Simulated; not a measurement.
Cf III, 96 electrons, occupied as [Rn] 5f10.

All-electron calculation, scalar-relativistic Kohn-Sham, PBE, spin-polarised, spherical densities, finite nucleus; open shells are filled with parallel spins first (spin-orbit coupling, left out, can overturn this in heavy ions); Fermi nuclear charge, rms radius 5.84 fm (estimated from 0.836 A^(1/3) + 0.57 fm). Program: a radial shooting solver on a logarithmic mesh with Libxc functionals.

Energy parts (hartree):
part                       energy
total                 -32912.3406
kinetic                39783.4353
electron-nucleus      -84260.2110
Hartree                12094.0804
exchange-correlation    -529.6452

Orbitals (lengths in bohr, moments of r in powers of bohr; r(max) is where P^2 peaks; r(90%) holds 90 % of the orbital's charge):
| orbital | occ. | eigenvalue (hartree) | r(max) | <1/r> | r(90%) | <r^4> |
|---|---|---|---|---|---|---|
| 1s up | 1 | -4979.542 | 0.007212 | 138.0 | 0.0231 | 1.389e-07 |
| 1s down | 1 | -4979.542 | 0.007212 | 138.0 | 0.0231 | 1.389e-07 |
| 2s up | 1 | -954.8067 | 0.04370 | 32.58 | 0.0815 | 0.00001841 |
| 2s down | 1 | -954.8062 | 0.04370 | 32.58 | 0.0815 | 0.00001840 |
| 2p up | 3 | -774.7457 | 0.03806 | 26.21 | 0.0809 | 0.00001794 |
| 2p down | 3 | -774.7451 | 0.03806 | 26.21 | 0.0809 | 0.00001794 |
| 3s up | 1 | -246.2684 | 0.1242 | 11.93 | 0.198 | 0.0006471 |
| 3s down | 1 | -246.2497 | 0.1242 | 11.94 | 0.198 | 0.0006470 |
| 3p up | 3 | -197.0016 | 0.1286 | 10.16 | 0.210 | 0.0008122 |
| 3p down | 3 | -196.9818 | 0.1286 | 10.17 | 0.210 | 0.0008121 |
| 3d up | 5 | -158.2671 | 0.1055 | 9.355 | 0.198 | 0.0006331 |
| 3d down | 5 | -158.2515 | 0.1055 | 9.355 | 0.198 | 0.0006329 |
| 4s up | 1 | -65.36235 | 0.2757 | 5.229 | 0.413 | 0.01265 |
| 4s down | 1 | -65.35054 | 0.2758 | 5.228 | 0.413 | 0.01265 |
| 4p up | 3 | -49.30521 | 0.2978 | 4.521 | 0.453 | 0.01816 |
| 4p down | 3 | -49.29552 | 0.2978 | 4.520 | 0.453 | 0.01816 |
| 4d up | 5 | -34.55817 | 0.3003 | 4.080 | 0.479 | 0.02241 |
| 4d down | 5 | -34.54731 | 0.3003 | 4.080 | 0.479 | 0.02239 |
| 4f up | 7 | -19.45763 | 0.2577 | 3.742 | 0.485 | 0.02338 |
| 4f down | 7 | -19.43996 | 0.2577 | 3.742 | 0.485 | 0.02333 |
| 5s up | 1 | -15.29266 | 0.5638 | 2.405 | 0.831 | 0.2111 |
| 5s down | 1 | -15.23588 | 0.5634 | 2.410 | 0.830 | 0.2099 |
| 5p up | 3 | -10.18960 | 0.6300 | 2.052 | 0.948 | 0.3557 |
| 5p down | 3 | -10.11641 | 0.6292 | 2.056 | 0.947 | 0.3536 |
| 5d up | 5 | -5.20730 | 0.7043 | 1.719 | 1.12 | 0.6960 |
| 5d down | 5 | -5.12105 | 0.7030 | 1.723 | 1.12 | 0.6939 |
| 5f up | 7 | -0.70984 | 0.8713 | 1.147 | 1.89 | 6.351 |
| 5f down | 3 | -0.62718 | 0.8709 | 1.130 | 1.96 | 7.585 |
| 6s up | 1 | -2.62290 | 1.186 | 1.020 | 1.85 | 5.138 |
| 6s down | 1 | -2.54509 | 1.189 | 1.012 | 1.86 | 5.290 |
| 6p up | 3 | -1.43748 | 1.440 | 0.7883 | 2.37 | 13.73 |
| 6p down | 3 | -1.38212 | 1.450 | 0.7774 | 2.40 | 14.52 |

The highest occupied level is 5f down at -17.067 eV. Summed over all electrons, <r^2> = 53.99 bohr^2, which gives a Langevin (diamagnetic) susceptibility term of -42.8 x 10^-6 cm^3/mol. The density falls to 0.001 e/bohr^3 at r = 3.57 bohr. The electron density at the nucleus is 1.149e+07 e/bohr^3 (large components only).

Timing: the calculation behind this took 0.28 s of wall time on one thread (processor not recorded).
